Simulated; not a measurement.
Reactions of C2H7Cl2NSi2, SMILES `C=C[SiH2]N[SiH](Cl)Cl`.

Isolated molecules relaxed with PBE0-D4/def2-TZVP; ΔE leaves out vibrations. CCSD(T)/CBS adds triple-zeta CCSD(T) − MP2 to the extrapolated MP2 energy (def2 sets, frozen cores). This one scheme is used for every species. Functionals use def2-TZVPP. One conformer a species, not always the lowest.

| reaction | HF/CBS(def2) (kJ/mol) | ωB97M-V (kJ/mol) | CCSD(T)/CBS(def2) (kJ/mol) |
| --- | --- | --- | --- |
| `C=C[SiH2]N[SiH](Cl)Cl` + `O[SiH2]S` → `O[SiH2]S[SiH](Cl)Cl` + `C=C[SiH2]N` | 23 | 11 | 11 |
| `C=C[SiH2]N[SiH](Cl)Cl` + `O=C([SiH3])S` → `C=C[SiH2]C(=O)S` + `[SiH3]N[SiH](Cl)Cl` | -6 | 5 | 3 |
| `C=C[SiH2]N[SiH](Cl)Cl` + `C[SiH](O)O` → `O[SiH](O)C[SiH](Cl)Cl` + `C=C[SiH2]N` | 62 | 53 | 55 |
| `C=C[SiH2]N[SiH](Cl)Cl` → `Cl[Si]Cl` + `C=C[SiH2]N` | 218 | 218 | 229 |
| `C=C[SiH2]N[SiH](Cl)Cl` + `N[SiH3]` → `C=C[SiH2]N[SiH3]` + `N[SiH](Cl)Cl` | -10 | 1 | 0 |
| `C=C[SiH2]N[SiH](Cl)Cl` + `[AlH2][SiH3]` → `C=C[SiH2][AlH2]` + `[SiH3]N[SiH](Cl)Cl` | 4 | 15 | 13 |
| `C=C[SiH2]N[SiH](Cl)Cl` + H₂ → `[SiH3]N[SiH](Cl)Cl` + `C=C` | -45 | -10 | -11 |
| `C=C[SiH2]N[SiH](Cl)Cl` + `F[SiH2]F` → `C=C[SiH2][SiH](F)F` + `N[SiH](Cl)Cl` | 80 | 77 | 76 |
| `C=C[SiH2]N[SiH](Cl)Cl` → `C=CN([SiH2]Cl)[SiH2]Cl` | 54 | 54 | 54 |
| `C=C[SiH2]N[SiH](Cl)Cl` + `O[SiH](O)[SiH3]` → `C=C[SiH2][SiH](O)O` + `[SiH3]N[SiH](Cl)Cl` | 5 | 12 | 11 |

Largest T1 diagnostic: 0.017, for `O=C([SiH3])S`.

Wall times of runs on species here: PBE0-D4/def2-TZVP vibrational analysis (16 runs), 0.15 s to 5.3 min each. They ran on 2 to 4 threads of various AMD EPYC and Arm Neoverse processors (where recorded), plus one NVIDIA H100 GPU for 2 of the runs. Some shared hosts and GPUs; development build.
